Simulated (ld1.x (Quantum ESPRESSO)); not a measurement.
Scattering properties, TM potential for uranium

ld1.x (Quantum ESPRESSO) 7.5 input, shortened:

```
&input
   title='U', zed=92., rel=1, dft='PZ', iswitch=3,
   config='[Rn] 5f3 6d1 7s2 7p0'
 /
 &inputp
   pseudotype=2, tm=.true., lloc=0,
   nlcc=.true., new_core_ps=.true.
 /
4
7P  2  1   0.00   0.00  5.66  5.66  0.0
6D  3  2   1.00   0.00  2.45  2.45  0.0
5F  4  3   3.00   0.00  1.50  1.50  0.0
7S  1  0   2.00   0.00  3.15  3.15  0.0
 &test
   configts(1)='5f3 6d1 7s2 7p0'
 /
```

The phase is arctan(r·u′/u) with u = r·R(r), unwrapped; energies in Ry, scanned from -2 to 5 Ry. A pole is an energy at which the radial function vanishes at the test radius. The pseudo phase is shifted by a multiple of π to meet the all-electron one at the reference energy, and phase errors are pseudo minus all-electron; the curves can meet again beyond the range given. Levels narrower than the energy grid can be missing from the lists of poles. Where the grid stepped over a known ghost or core level, its pole and its step of π were put in at the level’s energy.

| channel | radius (bohr) | reference energy (Ry) | poles, all-electron | poles, pseudo | unbroken range about the reference energy with phases within 0.05 rad | phase error 1 Ry above the reference energy (rad) |
| --- | --- | --- | --- | --- | --- | --- |
| s | 6.18 | -0.32 | -0.24, 1.09, 3.18 | -0.24, 1.01, 2.48, 4.22 | below 0.2 | -0.028 |
| p | 6.18 | -0.09 | -1.72, 0.18, 1.66, 3.90 | 0.17, 1.37, 3.25 | -1.7 to 0.5 | -0.406 |
| d | 6.18 | -0.18 | -0.14, 0.89, 2.61 | -0.14, 0.92, 2.83 | below 0.3 | +0.011 |
| f | 6.18 | -0.26 | 0.78, 2.13, 4.10 | 0.86, 2.58 | below 0.2 | +0.041 |

Phases in the f channel:

| E (Ry) | all-electron | pseudo |
| --- | --- | --- |
| -2.00 | 1.460 | 1.460 |
| -1.76 | 1.454 | 1.454 |
| -1.52 | 1.445 | 1.445 |
| -1.28 | 1.435 | 1.435 |
| -1.04 | 1.422 | 1.422 |
| -0.80 | 1.405 | 1.405 |
| -0.56 | 1.379 | 1.379 |
| -0.32 | 1.330 | 1.331 |
| -0.08 | 1.264 | 1.266 |
| 0.16 | 1.002 | 1.020 |
| 0.40 | -0.823 | -0.670 |
| 0.64 | -1.470 | -1.426 |
| 0.88 | -1.628 | -1.581 |
| 1.12 | -1.792 | -1.685 |
| 1.36 | -2.914 | -1.860 |
| 1.60 | -4.477 | -3.177 |
| 1.84 | -4.635 | -4.448 |
| 2.08 | -4.702 | -4.606 |
| 2.32 | -4.753 | -4.669 |
| 2.56 | -4.815 | -4.710 |
| 2.80 | -4.954 | -4.745 |
| 3.04 | -6.384 | -4.783 |
| 3.28 | -7.633 | -4.840 |
| 3.52 | -7.760 | -4.978 |
| 3.76 | -7.811 | -6.078 |
| 4.00 | -7.843 | -7.564 |
| 4.24 | -7.870 | -7.724 |
| 4.48 | -7.898 | -7.782 |
| 4.72 | -7.937 | -7.814 |
| 4.96 | -8.012 | -7.837 |

The calculation behind this needed 2.6 s of wall time on one thread (processor not recorded).
